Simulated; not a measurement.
Kinetic energies: the exact non-interacting value of the Kohn-Sham orbitals and orbital-free approximations, in hartree. Species: P4+ [Ne] 3s1; Pb3+ [Xe] 4f14 5d10 6s1. Calculated with a radial shooting solver on a logarithmic mesh with Libxc functionals: non-relativistic Kohn-Sham, r2SCAN, spin-polarised, spherical densities, point nucleus; meta-GGA in the generalised Kohn-Sham scheme. Every spin shell is full or empty, so the densities are truly spherical. Functionals are evaluated on that one density, not self-consistently.

| functional | P4+ | Pb3+ |
|---|---|---|
| exact | 336.783 | 19522.1 |
| Thomas-Fermi | 311.98 | 18630 |
| von Weizsacker | 211.94 | 6857.5 |
| TF + vW | 523.92 | 25488 |
| TF + vW/9 | 335.52 | 19392 |
| TF + vW/5 | 354.36 | 20002 |
| LC94 | 337.71 | 19529 |
| APBEK | 338.12 | 19534 |
| revAPBEK | 339.42 | 19560 |
| Perdew 92 | 335.57 | 19394 |
| Thakkar | 337.10 | 19371 |
| Pearson | 331.47 | 19362 |
| LKT | 445.41 | 22604 |
| PG1 | 425.36 | 21925 |
| DePristo-Kress | 337.47 | 19486 |
| Ernzerhof | 338.05 | 19433 |

Run times: of two timed runs behind this, the shorter needed 0.17 s of wall time and the longer 0.41 s, on one thread (processor not recorded).
